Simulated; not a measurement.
Results of a calculation; reference values are marked as such.
Species: Es II. Configuration: [Hg] 5f11 6p5.5 7s1.5 (fractional occupations, a model configuration). Code: a radial shooting solver on a logarithmic mesh with Libxc functionals. Model: Dirac Kohn-Sham, BP86, spin-unpolarised, spherical densities, finite nucleus; open shells are shared between the two j in proportion to 2j + 1; Fermi nuclear charge, rms radius 5.85 fm (estimated from 0.836 A^(1/3) + 0.57 fm).

Normalised radial functions P(r) = r R(r) (large component), r in bohr:

```
   r/bohr * 5d5/2, o 6s1/2, + 7s1/2 (the largest magnitude, 1.32, reaches the edge; | marks zero, & curves that meet)
0.0007001                             &o
 0.000815                             *+o
0.0009565                             *+o
 0.001122                             *+o
 0.001317                             *+o
 0.001546                             *+o
 0.001799                             *+o
 0.002112                             *+ o
 0.002478                             *+ o
 0.002908                             *+ o
 0.003413                             *+ o
 0.003973                             *+ o
 0.004662                             *+ o
 0.005471                             *+ o
  0.00642                             *+ o
 0.007474                             *+o
 0.008771                             *+o
  0.01029                             &o
  0.01208                             &o
  0.01418                             &*
   0.0165                            o+*
  0.01937                           o+|*
  0.02273                          o +| *
  0.02667                         o  +|  *
   0.0313                         o  +|   *
  0.03643                         o  +|    *
  0.04275                          o +|     *
  0.05017                           o+|       *
  0.05888                             +o        *
   0.0691                             |+ o       *
  0.08044                             | +  o     *
  0.09439                             | +   o   *
   0.1108                             | +  o  *
     0.13                             |+ &
   0.1525                           *o+
   0.1776                     *  o  + |
   0.2084                *    o    +  |
   0.2446             *       o    +  |
    0.287               *         o  +|
   0.3368                     *       |+ o
   0.3921                             |* +     o
   0.4601                             |   +       &
     0.54                             |  +      o          *
   0.6336                             |+  o                     *
   0.7436                       o   + |                          *
   0.8657               o        +    |                       *
    1.016         o             +     |                 *
    1.192       o                +    |           *
    1.399         o                 + |      *
    1.629              o              | + *
    1.911                   o         | *   +
    2.243                       o     |*        +
    2.632                          o  *           +
    3.089                            o*            +
    3.596                             &           +
     4.22                             &         +
    4.952                             &      +
    5.811                             &   +
    6.819                             & +
    7.939                             &+
    9.316                             &
    10.93                             &
```

5d5/2: eigenvalue -134.49 eV, 2 radial nodes at r = 0.144, 0.385 bohr, <r> = 0.771 bohr, 90 % of the charge inside 1.12 bohr. 6s1/2: eigenvalue -66.578 eV, 5 radial nodes at r = 0.0134, 0.0562, 0.145, 0.317, 0.677 bohr, <r> = 1.28 bohr, 90 % of the charge inside 1.82 bohr. 7s1/2: eigenvalue -10.383 eV, 6 radial nodes at r = 0.0134, 0.0562, 0.145, 0.315, 0.659, 1.52 bohr, <r> = 3.43 bohr, 90 % of the charge inside 4.95 bohr.

Run time: the run behind this took 0.32 s of wall time on one thread (processor not recorded).
